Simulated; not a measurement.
Reaction (ligand exchange at a B–F bond): `COB(F)F` + HBr → `COB(F)Br` + H–F

Program: an electronic-structure code. Geometries: PBE0-D4/def2-TZVP. ΔE: electronic, gas phase. CCSD(T)/CBS adds triple-zeta CCSD(T) − MP2 to the extrapolated MP2 energy (def2 sets, frozen cores). This one scheme is used for every species. DFT in def2-TZVPP. HSE06 is defined as in plane-wave codes. For Br outer-core shells are correlated without core-valence functions, which leaves a few kJ/mol of doubt a bond. Scalar relativity is left out up to krypton. Each species was taken in one conformer, which may not be the lowest.

| level | ΔE (kJ/mol) |
| --- | --- |
| r2SCAN-D4 | 70.5 |
| B97M-V | 77.1 |
| HSE06-D4 | 63.8 |
| B2PLYP | 73.7 |
| CAM-B3LYP | 82.7 |
| MP2/def2-SVP | 84.7 |
| CCSD(T)/def2-TZVPP | 69.0 |
| MP2/def2-QZVPP | 56.7 |

Q: What does CCSD(T)/CBS give? (Estimate.)

A: the program gave: +62.6 kJ/mol. The listed levels differ from it by 7.9, 14.5, 1.2, 11.1, 20.1, 22.1, 6.4, -5.9 kJ/mol.

Largest T1 diagnostic among the species: 0.012.

From PBE to PBE0 (25 % exact exchange), in def2-TZVPP and without D4, ΔE moves by +3.2 kJ/mol. In def2-TZVPP, CCSD(T) changes the Hartree–Fock value by −25.2 kJ/mol (the triples alone add −4.5 kJ/mol) and MP2 changes it by −34.1 kJ/mol. The D4 term adds −7.1 kJ/mol with B3LYP and −3.7 kJ/mol with PBE0; it sums over pairs of atoms, weighted by their polarisabilities, and B3LYP, whose exchange is more repulsive, gets the larger term.

B3LYP here is the variant with VWN-RPA as its local correlation; programs differ in this.

CCSD(T)/CBS has its own doubt, a few kJ/mol and more with outer-core shells, so smaller differences from it don't rank the levels.

Wall-clock times of runs on species here (2 to 8 atoms): PBE0-D4/def2-TZVPP single point (4 runs), 0.15 to 2.8 s each on 2 to 4 threads; HSE06-D4/def2-TZVPP single point, 3 s on 2 threads; PBE0-D4/def2-TZVP relaxation (4 runs), 0.76 to 45 s each on 2 to 4 threads; CCSD(T)/def2-TZVPP single point (4 runs), 0.25 s to 2.3 min each on 2 to 4 threads. They ran on AMD EPYC 7R13 or Arm Neoverse V1 (where recorded). Some hosts were shared, and the program was a development build.
